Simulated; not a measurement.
These are the eigenvalues of the occupied orbitals of an atom or ion with whole-number occupations (hartree). All-electron calculation, non-relativistic Kohn-Sham, LDA (Slater exchange, VWN5 correlation), spin-polarised, spherical densities, point nucleus. Program: a radial shooting solver on a logarithmic mesh with Libxc functionals.

1s down: -4297.202
1s up: -4297.202
2s up: -756.8234
2s down: -756.8209
2p up: -734.2628
2p down: -734.2613
3s up: -195.5240
3s down: -195.5041
3p up: -184.2659
3p down: -184.2473
3d up: -163.1600
3d down: -163.1456
4s up: -51.35477
4s down: -51.34348
4p up: -46.01734
4p down: -46.00566
4d up: -36.00737
4d down: -35.99457
4f up: -22.01424
4f down: -21.99694
5s up: -11.50550
5s down: -11.44205
5p up: -9.33909
5p down: -9.27403
5d up: -5.49383
5d down: -5.42621
6s up: -1.91533
6s down: -1.87653
6p up: -1.32539
6p down: -1.29496
5f up: -0.98883
5f down: -0.92605

Which element is it, and in what charge state? The configuration may be excited. Open shells, if any, are filled with parallel spins first.

Answer. Z = 99, einsteinium, charge +2: Es2+ in [Rn] 5f11. The list shows which subshells hold electrons but not how many an open one holds; the 1s level, -4297.2 hartree, gives Z - s = 92.7 by -(Z - s)^2/2, which with screening narrows Z to a few neighbours, and the depths of the outer levels then fix element, charge and occupations together.

Run time: the run behind this took 2.1 s of wall time on one thread (processor not recorded).
